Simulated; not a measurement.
A set of 12 reactions (ligand exchange), with CCSD(T)/CBS values in kJ/mol:

```
                                                                                reaction      ΔE
                                            `[CH3][Cd][OH]` + H₂S → `[OH][Cd][SH]` + CH₄  -107.9
                                                 `CBC(Cl)Br` + `C=N` → `C=NBC` + `ClCBr`   -81.3
                               `CB[CH2][GaH2]` + `NC=[Se]` → `CBNC=[Se]` + `[CH3][GaH2]`   -83.5
                     `NC#[C][GeH3]` + `N=C1O[SiH2]1` → `[GeH3]/[N]=C1\O[SiH2]1` + `C#CN`     9.5
                     `C=C([SiH3])[SiH2][SiH3]` + `CSS` → `CSS[SiH2][SiH3]` + `C=C[SiH3]`   -56.5
                           `B[Si](C)(F)S` + `C[NH][ZnH]` → `B[N](C)[ZnH]` + `C[SiH](F)S`  -181.4
                         `C=C(O)B[SiH3]` + `CN[SiH2]O` → `CN([SiH3])[SiH2]O` + `BC(=C)O`   -67.0
                          `[SiH3]NB[SeH]` + `[OH][SnH3]` → `[SiH3][O][SnH3]` + `NB[SeH]`   -62.8
                   `[SiH3]S[SiH2]S[SiH3]` + `NC(N)S` → `NC(S)N[SiH3]` + `[SiH3]S[SiH2]S`    21.5
               `O/C=C(\Cl)[SiH2]O` + `O[Si](O)(O)S` → `O[SiH2]S[Si](O)(O)O` + `O/C=C\Cl`   -58.7
`[SiH3][SnH2][SiH3]` + `C[O][Ga]([OH])[Br]` → `C[O][Ga]([Br])[O][SiH3]` + `[SiH3][SnH3]`   -63.4
             `O[SiH2]N[Si](O)(F)F` + `O[SiH](F)F` → `O[SiH2]O[SiH](F)F` + `N[Si](O)(F)F`   -53.1
```

Calculated with an electronic-structure code (gas phase, PBE0-D4/def2-TZVP geometries, no zero-point term in ΔE). CCSD(T)/CBS adds triple-zeta CCSD(T) − MP2 to the extrapolated MP2 energy (def2 sets, frozen cores). This one scheme is used for every species. Double bonds are as drawn, so ΔE can hold a change between cis and trans. DFT in def2-TZVPP. B3LYP here is the variant with VWN-RPA as its local correlation; programs differ in this. Elements past krypton have def2 core potentials. For Br, Cd, Ga, Ge, Se, Sn outer-core shells are correlated without core-valence functions, which leaves a few kJ/mol of doubt a bond. Scalar relativity is left out up to krypton. One conformer a species, not always the lowest. Close contacts that the SMILES don't draw, and that count in the energies: Br···B 2.46 Å in `CBC(Cl)Br`; S···B 2.10 Å in `B[Si](C)(F)S`.

(1) Give the mean, mean absolute and largest difference (level minus CCSD(T)/CBS, kJ/mol) for: PBE0-D4, B3LYP-D4, ωB97X-V, ωB97M-V, B2PLYP, PBE, HF/def2-TZVPP, MP2/def2-TZVPP, CCSD/def2-TZVPP, HF/def2-QZVPP, MP2/def2-QZVPP, SCS-MP2/def2-QZVPP, MP2/CBS(def2), CCSD/CBS(def2). (Estimate.)

The largest T1 diagnostic in the set is 0.017, for `N=C1O[SiH2]1` (customary mark 0.02).

CCSD(T)/CBS is a level of theory with its own doubt, and the functionals carry their triple-zeta basis error, so these figures describe this set and don't rank the functionals.

Results:

(1) The calculation gave: 
```
             level   mean  mean absolute  largest
           PBE0-D4    4.7            7.4     21.2
          B3LYP-D4   -1.5            2.9    -15.5
           ωB97X-V    0.1            2.6     -6.7
           ωB97M-V    0.0            2.5     -5.4
            B2PLYP   -2.4            3.7    -13.9
               PBE    7.6           10.6     32.2
     HF/def2-TZVPP  -13.0           15.4    -48.5
    MP2/def2-TZVPP   -0.4            2.8      9.7
   CCSD/def2-TZVPP   -1.4            4.2     -9.9
     HF/def2-QZVPP  -13.8           16.4    -49.3
    MP2/def2-QZVPP   -0.8            2.2     -9.4
SCS-MP2/def2-QZVPP   -3.2            4.1    -10.6
     MP2/CBS(def2)   -0.6            2.3     -9.0
    CCSD/CBS(def2)   -1.6            2.3     -6.1
```

Wall-clock times of runs on species here (3 to 15 atoms): PBE0-D4/def2-TZVPP single point (48 runs), 0.25 to 15 s each on 2 to 4 threads, plus one NVIDIA H100 GPU for 6 of the runs; wB97X-V/def2-TZVPP single point (48 runs), 0.45 to 32 s each on 2 to 4 threads, plus one NVIDIA H100 GPU for 6 of the runs; wB97M-V/def2-TZVPP single point (48 runs), 0.7 to 36 s each on 2 to 4 threads, plus one NVIDIA H100 GPU for 6 of the runs; MP2/def2-QZVPP single point (41 runs), 2.5 to 74 s each on 2 to 4 threads, plus one NVIDIA H100 GPU for 7 of the runs; PBE0-D4/def2-TZVP relaxation (48 runs), 0.6 s to 1.9 min each on 2 to 4 threads, plus one NVIDIA H100 GPU for 7 of the runs; PBE0-D4/def2-TZVP vibrational analysis (32 runs), 1.7 s to 9.2 min each on 2 to 4 threads, plus one NVIDIA H100 GPU for one of the runs. They ran on various AMD EPYC, Arm Neoverse and Intel Xeon processors (where recorded). Some hosts and some GPUs were shared, so the times are rough. The program was a development build.
